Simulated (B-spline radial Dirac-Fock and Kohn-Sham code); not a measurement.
Scattering functions of No⁹⁵⁺

System: nobelium as No⁹⁵⁺ in the configuration 1s2 2s2 2p3.

Method: configuration-average Dirac-Fock orbitals. Computed with a B-spline atomic structure program. f₀ is the Fourier transform of the spherical electron density, S the Waller-Hartree incoherent function, and s = sin θ/λ.

| s (Å⁻¹) | f₀ | S |
| --- | --- | --- |
| 0 | 7.000 | 0.000 |
| 0.05 | 7.000 | 0.000 |
| 0.1 | 6.999 | 0.001 |
| 0.15 | 6.998 | 0.003 |
| 0.2 | 6.996 | 0.005 |
| 0.25 | 6.994 | 0.008 |
| 0.3 | 6.991 | 0.012 |
| 0.35 | 6.988 | 0.016 |
| 0.4 | 6.985 | 0.021 |
| 0.45 | 6.981 | 0.027 |
| 0.5 | 6.976 | 0.033 |
| 0.6 | 6.965 | 0.047 |
| 0.7 | 6.953 | 0.065 |
| 0.8 | 6.939 | 0.084 |
| 0.9 | 6.923 | 0.106 |
| 1 | 6.905 | 0.131 |
| 1.1 | 6.885 | 0.158 |
| 1.2 | 6.864 | 0.187 |
| 1.4 | 6.815 | 0.252 |
| 1.6 | 6.760 | 0.327 |
| 1.8 | 6.699 | 0.409 |
| 2 | 6.631 | 0.500 |
| 2.5 | 6.437 | 0.756 |
| 3 | 6.211 | 1.047 |
| 3.5 | 5.960 | 1.362 |
| 4 | 5.690 | 1.692 |
| 5 | 5.120 | 2.360 |
| 6 | 4.544 | 2.989 |

f₀ starts at the number of electrons, 7. The sum of ⟨r²⟩ over the electrons is 0.01306 bohr².
